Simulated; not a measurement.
Exchange energies: the exact (Fock) value of the Kohn-Sham orbitals and density-functional approximations, as 100 (|E| - |E exact|)/|E exact|, negative where the magnitude is too small. Species: Mc [Rn] 5f14 6d10 7s2 7p3; Xe [Xe]; Ra+ [Rn] 7s1; Ne [Ne]. Calculated with a radial shooting solver on a logarithmic mesh with Libxc functionals: non-relativistic Kohn-Sham, exchange-only PBE, spin-polarised, spherical densities, point nucleus. Every spin shell is full or empty, so the densities are truly spherical. Functionals are evaluated on that one density, not self-consistently.

functional	Mc	Xe	Ra+	Ne
exact (hartree)	-620.386	-178.978	-401.166	-12.0195
LDA	-3.26	-4.72	-3.69	-8.68
PBEsol	-1.58	-2.22	-1.77	-3.44
revPBE	-0.30	-0.31	-0.30	+0.48
RPBE	-0.27	-0.26	-0.27	+0.67
PW91	0.00	-0.02	0.00	+0.31
WC	-0.57	-0.85	-0.64	-1.40
SOGGA	-1.59	-2.24	-1.78	-3.50
B86b	-0.07	-0.03	-0.05	+0.61
G96	+0.44	+0.34	+0.43	+0.52
TPSS	-0.54	-0.33	-0.49	+0.82
revTPSS	-0.90	-0.94	-0.94	+0.25
SCAN	-0.08	+0.14	+0.01	+0.61
r2SCAN	-0.29	-0.13	-0.24	+0.45

Cost: 4 timed runs behind this needed 0.07 to 0.25 s of wall time each, on one thread (processor not recorded).
